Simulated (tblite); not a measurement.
Level: GFN2-xTB in tblite, geometry and Hessian alike; calculated harmonic values, unscaled, isolated species. This tight-binding method is rough: wavenumbers can miss measured ones by several per cent, in bad cases by 10 to 20. Modes of hydrogen on phosphorus and silicon can be 10 to 20 % off. One conformer each. Thermal functions are those of the rigid rotor and harmonic oscillator, without mixing of conformers.

Problem. Order these by their ideal-gas entropy at 298.15 K and 1 bar, highest first (J/(mol K)).
A. `O=[PH]1CCCC1`
B. `C=C(C(=O)F)C(F)(F)F`
C. `C=C(C)[P@H](C)=O`
D. `CC1=PC=C(F)S1`
E. `[SiH2]1[SiH](C#N)[SiH2]C1`
F. `C1[C@H]([P@@H]1=O)CC`

Solution. E (403.2), B (389.9), C (370.2), D (354.8), F (350.6), A (333.0).

```
                 SMILES  atoms  mass (u)  symmetry number  modes under 300 cm⁻¹  ZPE (kJ/mol)  S translation (J/(mol K))  S rotation  S vibration      S     Cp
N#C[SiH]1[SiH2]C[SiH2]1     13    128.99                1                     5         197.5                      169.5       120.9        112.9  403.2  157.1
    C=C(C(=O)F)C(F)(F)F     11    142.00                1                     5         147.4                      170.7       120.7         98.5  389.9  131.9
       C=C(C)[P@H](C)=O     15    104.04                1                     5         312.8                      166.8       114.4         89.0  370.2  130.0
            Cc1pcc(F)s1     11    133.98                1                     4         181.2                      169.9       119.0         65.8  354.8  116.2
     CC[C@@H]1C[P@H]1=O     15    104.04                1                     4         319.9                      166.8       114.0         69.8  350.6  119.4
           O=[PH]1CCCC1     15    104.04                1                     2         325.5                      166.8       112.6         53.7  333.0  108.2
```

Entropies and Cp are for 298.15 K and 1 bar.

Time and hardware: 4 of the runs behind this (GFN2-xTB harmonic vibrations; inputs of 11 to 15 atoms) took 0.3 to 0.83 s of wall time each, on one thread of various Arm Neoverse and Intel Xeon processors. The hosts were shared with other jobs.
